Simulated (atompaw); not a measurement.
## Scattering properties, PAW (atompaw) potential for holmium

Ho (Z = 67), PAW, made with atompaw 4.2.0.5 (LDA (PW92), scalar-relativistic). Core [Kr] 4d10, reference 4f11 5s2 5p6 5d0 6s1 6p1. Waves: 5s (bound): rc 2.20 bohr; 6s (bound): rc 2.25 bohr; 5p (bound): rc 2.65 bohr; 6p (bound): rc 3.00 bohr; 5d (bound, empty): rc 2.55 bohr; 5d channel at 0.5 Ry: rc 2.55 bohr; 4f (bound): rc 0.80 bohr; 4f channel at 0.6 Ry: rc 0.80 bohr. Local part: troulliermartins scheme with l = 4 at -0.5 Ry, radius 2.30 bohr. Core correction: smooth core density matched at 1.75 bohr. Augmentation charge: gaussian compensation charge, radius 2.80 bohr; PAW radius 3.00 bohr; waves and projectors: custom polynom gramschmidtortho.

The phase is arctan(r·u′/u) with u = r·R(r), unwrapped; energies in Ry, scanned from -6 to 5 Ry. A pole is an energy at which the radial function vanishes at the test radius. The pseudo phase is shifted by a multiple of π to meet the all-electron one at the reference energy, and phase errors are pseudo minus all-electron; the curves can meet again beyond the range given. Levels narrower than the energy grid can be missing from the lists of poles.

Question: For each channel, where are the poles, and over which energies does the pseudopotential scatter like the atom?

Answer:

```json
{"channel": "s", "radius (bohr)": "3.01", "reference energy (Ry)": "-0.35", "poles, all-electron": "-3.80, 1.88", "poles, pseudo": "-3.80, 1.87", "unbroken range about the reference energy with phases within 0.05 rad": "below 4.2", "phase error 1 Ry above the reference energy (rad)": "-0.000"}
{"channel": "p", "radius (bohr)": "3.01", "reference energy (Ry)": "-0.14", "poles, all-electron": "-1.92, 3.16", "poles, pseudo": "-1.92, 2.51", "unbroken range about the reference energy with phases within 0.05 rad": "below 0.7", "phase error 1 Ry above the reference energy (rad)": "-0.059"}
{"channel": "d", "radius (bohr)": "3.01", "reference energy (Ry)": "-0.17", "poles, all-electron": "0.52", "poles, pseudo": "0.52", "unbroken range about the reference energy with phases within 0.05 rad": "the whole range", "phase error 1 Ry above the reference energy (rad)": "+0.000"}
{"channel": "f", "radius (bohr)": "3.01", "reference energy (Ry)": "-0.36", "poles, all-electron": "-0.33, 3.21", "poles, pseudo": "-0.33, 3.20", "unbroken range about the reference energy with phases within 0.05 rad": "below 4.9", "phase error 1 Ry above the reference energy (rad)": "-0.000"}
```

Phases in the p channel:

```json
{"E (Ry)": "-6.00", "all-electron": "1.426", "pseudo": "1.425"}
{"E (Ry)": "-5.76", "all-electron": "1.423", "pseudo": "1.422"}
{"E (Ry)": "-5.52", "all-electron": "1.419", "pseudo": "1.418"}
{"E (Ry)": "-5.28", "all-electron": "1.415", "pseudo": "1.414"}
{"E (Ry)": "-5.04", "all-electron": "1.410", "pseudo": "1.409"}
{"E (Ry)": "-4.80", "all-electron": "1.405", "pseudo": "1.404"}
{"E (Ry)": "-4.56", "all-electron": "1.400", "pseudo": "1.399"}
{"E (Ry)": "-4.32", "all-electron": "1.393", "pseudo": "1.392"}
{"E (Ry)": "-4.08", "all-electron": "1.386", "pseudo": "1.385"}
{"E (Ry)": "-3.84", "all-electron": "1.378", "pseudo": "1.377"}
{"E (Ry)": "-3.60", "all-electron": "1.369", "pseudo": "1.367"}
{"E (Ry)": "-3.36", "all-electron": "1.357", "pseudo": "1.356"}
{"E (Ry)": "-3.12", "all-electron": "1.342", "pseudo": "1.341"}
{"E (Ry)": "-2.88", "all-electron": "1.321", "pseudo": "1.319"}
{"E (Ry)": "-2.64", "all-electron": "1.287", "pseudo": "1.285"}
{"E (Ry)": "-2.40", "all-electron": "1.211", "pseudo": "1.209"}
{"E (Ry)": "-2.16", "all-electron": "0.674", "pseudo": "0.669"}
{"E (Ry)": "-1.92", "all-electron": "-1.572", "pseudo": "-1.572"}
{"E (Ry)": "-1.68", "all-electron": "-1.718", "pseudo": "-1.719"}
{"E (Ry)": "-1.44", "all-electron": "-1.774", "pseudo": "-1.775"}
{"E (Ry)": "-1.20", "all-electron": "-1.815", "pseudo": "-1.816"}
{"E (Ry)": "-0.96", "all-electron": "-1.854", "pseudo": "-1.855"}
{"E (Ry)": "-0.72", "all-electron": "-1.899", "pseudo": "-1.900"}
{"E (Ry)": "-0.48", "all-electron": "-1.956", "pseudo": "-1.956"}
{"E (Ry)": "-0.24", "all-electron": "-2.034", "pseudo": "-2.034"}
{"E (Ry)": "0.00", "all-electron": "-2.155", "pseudo": "-2.155"}
{"E (Ry)": "0.24", "all-electron": "-2.359", "pseudo": "-2.362"}
{"E (Ry)": "0.48", "all-electron": "-2.739", "pseudo": "-2.757"}
{"E (Ry)": "0.72", "all-electron": "-3.347", "pseudo": "-3.397"}
{"E (Ry)": "0.96", "all-electron": "-3.893", "pseudo": "-3.952"}
{"E (Ry)": "1.20", "all-electron": "-4.202", "pseudo": "-4.255"}
{"E (Ry)": "1.44", "all-electron": "-4.371", "pseudo": "-4.421"}
{"E (Ry)": "1.68", "all-electron": "-4.474", "pseudo": "-4.523"}
{"E (Ry)": "1.92", "all-electron": "-4.543", "pseudo": "-4.594"}
{"E (Ry)": "2.16", "all-electron": "-4.592", "pseudo": "-4.648"}
{"E (Ry)": "2.40", "all-electron": "-4.630", "pseudo": "-4.694"}
{"E (Ry)": "2.64", "all-electron": "-4.660", "pseudo": "-4.735"}
{"E (Ry)": "2.88", "all-electron": "-4.686", "pseudo": "-4.778"}
{"E (Ry)": "3.12", "all-electron": "-4.709", "pseudo": "-4.826"}
{"E (Ry)": "3.36", "all-electron": "-4.729", "pseudo": "-4.888"}
{"E (Ry)": "3.60", "all-electron": "-4.749", "pseudo": "-4.981"}
{"E (Ry)": "3.84", "all-electron": "-4.768", "pseudo": "-5.154"}
{"E (Ry)": "4.08", "all-electron": "-4.787", "pseudo": "-5.596"}
{"E (Ry)": "4.32", "all-electron": "-4.807", "pseudo": "-6.640"}
{"E (Ry)": "4.56", "all-electron": "-4.829", "pseudo": "-7.279"}
{"E (Ry)": "4.80", "all-electron": "-4.854", "pseudo": "-7.505"}
```

Time and hardware: the atompaw run behind this took 59 s (wall time) on one thread (processor not recorded).
